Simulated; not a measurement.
Values are calculated unless marked as measured or tabulated.
Al3+, configuration [He] 2s1 2p6 3p1 (not the ground configuration).

Code: a radial shooting solver on a logarithmic mesh with Libxc functionals. Model: scalar-relativistic Kohn-Sham, MS2 meta-GGA, spin-unpolarised, spherical densities, finite nucleus; meta-GGA in the generalised Kohn-Sham scheme; Fermi nuclear charge, rms radius 3.061 fm.

Energy parts (eV):
part                      energy
total                  -6427.195
kinetic                 6440.493
electron-nucleus      -14893.709
Hartree                 2483.759
exchange-correlation    -457.737

Orbitals (lengths in bohr, moments of r in powers of bohr; r(max) is where P^2 peaks; r(90%) holds 90 % of the orbital's charge):
[
 {"orbital": "1s", "occ.": "2", "eigenvalue (eV)": "-1579.996", "r(max)": "0.07832", "<r^2>": "0.01937", "r(90%)": "0.214", "<1/r>": "12.65"},
 {"orbital": "2s", "occ.": "1", "eigenvalue (eV)": "-163.7432", "r(max)": "0.4887", "<r^2>": "0.4339", "r(90%)": "0.947", "<1/r>": "2.414"},
 {"orbital": "2p", "occ.": "6", "eigenvalue (eV)": "-123.6247", "r(max)": "0.4210", "<r^2>": "0.4099", "r(90%)": "0.955", "<1/r>": "2.293"},
 {"orbital": "3s", "occ.": "0", "eigenvalue (eV)": "-38.1612", "r(max)": "1.718", "<r^2>": "4.265", "r(90%)": "2.85", "<1/r>": "0.7029"},
 {"orbital": "3p", "occ.": "1", "eigenvalue (eV)": "-30.2377", "r(max)": "1.884", "<r^2>": "5.218", "r(90%)": "3.18", "<1/r>": "0.6291"},
 {"orbital": "3d", "occ.": "0", "eigenvalue (eV)": "-20.2717", "r(max)": "2.095", "<r^2>": "7.038", "r(90%)": "3.78", "<1/r>": "0.4867"}
]

The highest occupied level is 3p at -30.238 eV. The configuration is held as typed, so some empty levels lie below it. The density falls to 0.001 e/bohr^3 at r = 3.32 bohr.

Time and hardware: the run behind this needed 0.05 s of wall time on one thread (processor not recorded).
